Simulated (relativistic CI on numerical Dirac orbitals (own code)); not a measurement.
Np4+: 5f valence photoemission

Computed with this model: Dirac-Coulomb-Breit CI, separate exchange-only KLI orbitals for each configuration, model QED (radiative potential, 1s self-energy scaled to tabulated hydrogen-like ionisation energies), valence Slater integrals scaled by 0.8, multiplet model of photoemission in the sudden approximation; configurations [Rn] 5f3 → [Rn] 5f2; 80 K; Lorentzian 0.2 eV and Gaussian 0.3 eV FWHM. Energies are those of the free ion, without screening or charge transfer. The energies are binding energies and can lie tens of eV above those of solids. S is read from ⟨S²⟩ = S(S + 1).

free ion: ground-state S = 1.38, centroid 47.98 eV. Peaks (eV, height): 47.8 (100), 48.5 (35).

Strongest unbroadened transitions for free ion:

```csv
Energy (eV),Relative strength
47.77,100.0
48.48,28.3
48.69,6.0
49.15,0.4
49.18,1.4
49.48,0.2
50.22,0.1
51.02,0.0
```
